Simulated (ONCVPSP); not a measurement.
**Plane-wave convergence, ONCV potential for Cu**

- Element: copper
- Generator: ONCVPSP 4.0.1
- Type: optimised norm-conserving Vanderbilt (ONCV)
- Functional: LDA (Perdew-Zunger)
- Relativity: scalar-relativistic
- Frozen core: [Ar]
- Valence charge: 11
- Reference configuration: 3d10 4p1
- Partial waves: s scattering state at 0.14 Ha: rc 2.95 bohr, ncon 5, nbas 8, qcut 2.7 1/bohr, 1 projector; 4p: rc 3.00 bohr, ncon 3, nbas 6, qcut 2.9 1/bohr, 1 projector; 3d: rc 0.85 bohr, ncon 4, nbas 9, qcut 20.8 1/bohr, 2 projectors, debl 2.5 Ha; f scattering state at 0.16 Ha: rc 2.35 bohr, ncon 5, nbas 9, qcut 4.5 1/bohr, 2 projectors, debl 2.1 Ha
- Local potential: polynomial inside 0.80 bohr (lpopt 5, dvloc0 -1 Ha)
- Core correction: none

In the s channel the program set the typed energies aside and used -0.232 Ha.

**Question.** For each optimised wave give the share of its norm inside rc, the residual kinetic energy above qcut (Ha) and the cutoffs (Ha) for errors of 10, 1, 0.1 and 0.01 mHa per electron.

**Answer.**

```
         wave  norm inside rc  residual KE  10 mHa  1 mHa  0.1 mHa  0.01 mHa
s projector 1           0.628      1.1e-03     1.9    4.0     15.3      18.9
           4p           0.272      7.7e-06     0.8    1.4      2.0       3.9
           3d           0.495      6.0e-06   117.8  145.4    167.1     191.7
d projector 2           0.053      1.9e-08    99.1  130.9    156.9     178.1
f projector 1           0.001      2.5e-07     0.4    0.8      1.8       4.4
f projector 2           0.376      8.6e-03     9.7   14.4     55.5      70.4
```

The occupied waves need 145 Ha and 167 Ha for 1 and 0.1 mHa. Rows with under 1 % of the norm inside rc give no meaningful cutoff. Note: ghosts flagged at negative energy: s at -200.7 eV, p at -40.2 eV, f at -27.1 eV (a further GHOST(-) flag falls on a real empty level of the atom); no localised positive-energy state flagged. A true bound ghost makes a file unfit for plane-wave use. 2 of 4 tests not solved or not reliable.

Time and hardware: the ONCVPSP run behind this needed 5.6 s of wall time on one thread (processor not recorded).
